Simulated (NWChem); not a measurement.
System meant: InNH$_{6}$O; SMILES of its parts N.[OH][InH2]

Here is an NWChem input.

```
start job
memory heap 200 mb stack 900 mb global 1100 mb
geometry units angstroms noautoz
  In    -0.306455     0.376366     0.025921
  H     -1.041858     0.630075     1.569012
  H     -0.885427     0.789150    -1.555812
  O      1.741099     0.160474     0.153787
  H      2.254793     0.698833    -0.455542
  N      0.038052    -1.953684    -0.010884
  H     -0.177674    -2.491630    -0.847948
  H     -0.210211    -2.508433     0.806226
  H      1.048359    -1.742575     0.010833
end
basis spherical
  * library def2-svp
end
dft
  xc pbe0
  iterations 150
  mulliken
end
task dft energy
```

End of the output:

```
             Grid Information
             ----------------
          Grid used for XC integration:  medium
          Radial quadrature: Mura-Knowles
          Angular quadrature: Lebedev.
          Tag              B.-S. Rad. Rad. Pts. Rad. Cut. Ang. Pts.
          ---              ---------- --------- --------- ---------
          In                  1.55      123          10.0       590
          H                   0.35       45          11.0       434
          O                   0.60       49          10.0       434
          N                   0.65       49          10.0       434
          Grid pruning is: on
          Number of quadrature shells:   491
          Spatial weights used:  Erf1

          Convergence Information
          -----------------------
          Convergence aids based upon iterative change in
          total energy or number of iterations.
          Levelshifting, if invoked, occurs when the
          HOMO/LUMO gap drops below (HL_TOL):  1.00D-02
          DIIS, if invoked, will attempt to extrapolate
          using up to (NFOCK): 10 stored Fock matrices.

                    Damping( 0%)  Levelshifting(0.5)       DIIS
                  --------------- ------------------- ---------------
          dE  on:    start            ASAP                start
          dE off:    2 iters        150 iters           150 iters

      Screening Tolerance Information
      -------------------------------
          Density screening/tol_rho:  1.00D-10
          AO Gaussian exp screening on grid/accAOfunc:  14
          CD Gaussian exp screening on grid/accCDfunc:  20
          XC Gaussian exp screening on grid/accXCfunc:  20
          Schwarz screening/accCoul:  1.00D-08

      Superposition of Atomic Density Guess
      -------------------------------------

      charge =      49.0 In (Indium)

      symmetry species            s     p     d     f
      number of basis functions =10     7     6
      number of cont. functions = 4     4     2
      number of closed shells   = 5     3     2
      number of open shells     = 0     1     0
      open shell occupation     = 0     1     0
 ------------------------------------------------------------------------
 atomscf:atomd: error in atom scf                   0
 ------------------------------------------------------------------------
 ------------------------------------------------------------------------
  current input line :
    22: task dft energy
 ------------------------------------------------------------------------
 ------------------------------------------------------------------------
 This error has not yet been assigned to a category
 ------------------------------------------------------------------------
 For more information see the NWChem manual at https://nwchemgit.github.io

0:atomscf:atomd: error in atom scf:Received an Error in Communication
```

Problem. Find the fault in this run and fix the input.

Solution. The run crashed. Cause: the def2 basis of a heavy element holds valence functions alone and wants its effective core potential (without it all electrons must fit into that basis). This input runs:
```
start job
memory heap 200 mb stack 900 mb global 1100 mb
geometry units angstroms noautoz
  In    -0.306455     0.376366     0.025921
  H     -1.041858     0.630075     1.569012
  H     -0.885427     0.789150    -1.555812
  O      1.741099     0.160474     0.153787
  H      2.254793     0.698833    -0.455542
  N      0.038052    -1.953684    -0.010884
  H     -0.177674    -2.491630    -0.847948
  H     -0.210211    -2.508433     0.806226
  H      1.048359    -1.742575     0.010833
end
basis spherical
  * library def2-svp
end
ecp
  In library def2-ecp
end
dft
  xc pbe0
  iterations 150
  mulliken
end
task dft energy
```
It converges to -323.47122 Ha (PBE0/def2-SVP with def2 effective core potentials on In).
